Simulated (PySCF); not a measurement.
Lowest singlet excitation (eV) of eight silicon and germanium compounds: TDDFT-PBE beside TDDFT-PBE0, computed with PySCF for isolated molecules in the bases named; differences from unrounded values. The eight are the first of their class met in an unordered collection, after screening for sound electronic states; none was chosen by its value. Each molecule has one DFT geometry for both levels.

```tsv
molecule	basis	TDDFT-PBE0
N-silylprop-2-yn-1-amine (C₃H₇NSi), SMILES C#CCN[SiH3]	def2-SVPD	5.95
C3H6N2Si, SMILES C1=NC[SiH2]N=C1	def2-SVPD	2.57
C2H3F3Si, SMILES C=C[Si](F)(F)F	def2-SVPD	6.99
CH3Cl2FOSi, SMILES CO[Si](F)(Cl)Cl	def2-SVPD	7.70
C4H5ClSi, SMILES C#C[Si@H](Cl)C=C	def2-SVPD	5.79
C₃H₆OSi, SMILES [SiH2]1COC=C1	def2-SVPD	5.95
CH7ClSi2, SMILES [SiH3]C[SiH2]Cl	def2-SVPD	7.36
Cl₂FH₃OSi₂, SMILES Cl[Si](O[SiH3])(Cl)F	def2-SVPD	7.45
```

**Question.** Estimate the TDDFT-PBE values and say how TDDFT-PBE differs from TDDFT-PBE0 over the set. (Estimate from the structure and the level; the computed values follow.)

**Answer.** 
```tsv
molecule	TDDFT-PBE	difference
N-silylprop-2-yn-1-amine (C₃H₇NSi), SMILES C#CCN[SiH3]	5.23	-0.72
C3H6N2Si, SMILES C1=NC[SiH2]N=C1	2.14	-0.43
C2H3F3Si, SMILES C=C[Si](F)(F)F	6.56	-0.44
CH3Cl2FOSi, SMILES CO[Si](F)(Cl)Cl	6.54	-1.16
C4H5ClSi, SMILES C#C[Si@H](Cl)C=C	5.20	-0.59
C₃H₆OSi, SMILES [SiH2]1COC=C1	5.29	-0.66
CH7ClSi2, SMILES [SiH3]C[SiH2]Cl	6.71	-0.65
Cl₂FH₃OSi₂, SMILES Cl[Si](O[SiH3])(Cl)F	6.52	-0.92
```
TDDFT-PBE lies below TDDFT-PBE0 in 8 and above it in 0 of the eight; the mean signed difference is -0.70 and the largest -1.16 eV.
